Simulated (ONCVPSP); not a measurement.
# Logarithmic derivatives: lanthanum, ONCV

lanthanum (La), optimised norm-conserving Vanderbilt (ONCV), made with ONCVPSP 4.0.1 (PBEsol, scalar-relativistic). Core [Kr] 4d10, reference 5s2 5p6 5d1 6s1.5 6p0.5. Waves: 5s+6s: rc 2.60 bohr, ncon 4, nbas 9, qcut 3.6 1/bohr, 2 projectors; 5p+6p: rc 3.25 bohr, ncon 4, nbas 7, qcut 5.4 1/bohr, 3 projectors, debl 0.8 Ha; 5d: rc 3.65 bohr, ncon 4, nbas 9, qcut 4.4 1/bohr, 3 projectors, debl 3.8 Ha; f scattering state at 0.36 Ha: rc 3.90 bohr, ncon 3, nbas 6, qcut 2.9 1/bohr, 2 projectors, debl 0.4 Ha. Local part: polynomial inside 2.40 bohr (lpopt 4, dvloc0 2 Ha). Core correction: polynomial model core, fcfact 0.4.

In the f channel the program set the typed energies aside and used -0.182, 0.218 Ha.

The phase is arctan(r·R′/R) of the radial function R(r), unwrapped; energies in Ha, scanned from -3 to 5 Ha. A pole is an energy at which the radial function vanishes at the test radius. The pseudo phase is shifted by a multiple of π to meet the all-electron one at the reference energy, and phase errors are pseudo minus all-electron; the curves can meet again beyond the range given. Levels narrower than the energy grid can be missing from the lists of poles.

| channel | radius (bohr) | reference energy (Ha) | poles, all-electron | poles, pseudo | unbroken range about the reference energy with phases within 0.05 rad | phase error 1 Ha above the reference energy (rad) |
| --- | --- | --- | --- | --- | --- | --- |
| s | 2.64 | -0.15 | -1.31, 2.43 | -1.31, 2.25 | below 2.8 | -0.006 |
| p | 3.30 | -0.06 | -0.78, 1.46, 4.83 | -0.78, 1.46, 4.81 | the whole range | +0.000 |
| d | 3.70 | -0.13 | 0.04, 1.73, 4.40 | 0.13, 4.19 | -0.2 to 0.0 | +2.506 |
| f | 3.95 | -0.18 | -0.17, 0.88, 2.46, 4.78 | -0.17, 0.94 | below 1.0 | +0.017 |

Phases in the p channel:

```csv
E (Ha),all-electron,pseudo
-2.98,1.418,1.418
-2.76,1.410,1.410
-2.54,1.401,1.401
-2.32,1.389,1.389
-2.10,1.375,1.375
-1.88,1.357,1.357
-1.66,1.332,1.332
-1.44,1.293,1.293
-1.22,1.217,1.217
-1.00,0.857,0.857
-0.78,-1.575,-1.575
-0.56,-1.803,-1.803
-0.34,-1.947,-1.947
-0.12,-2.187,-2.187
0.10,-2.834,-2.834
0.32,-3.893,-3.893
0.54,-4.337,-4.337
0.76,-4.509,-4.509
0.98,-4.600,-4.600
1.20,-4.659,-4.659
1.42,-4.705,-4.705
1.64,-4.745,-4.745
1.86,-4.787,-4.787
2.08,-4.837,-4.837
2.30,-4.911,-4.911
2.52,-5.056,-5.056
2.74,-5.511,-5.510
2.96,-6.927,-6.926
3.18,-7.478,-7.478
3.40,-7.636,-7.636
3.62,-7.710,-7.710
3.84,-7.755,-7.755
4.06,-7.785,-7.786
4.28,-7.809,-7.810
4.50,-7.829,-7.830
4.72,-7.846,-7.847
4.94,-7.862,-7.864
```

Time and hardware: the ONCVPSP run behind this took 10 s on one thread (processor not recorded).
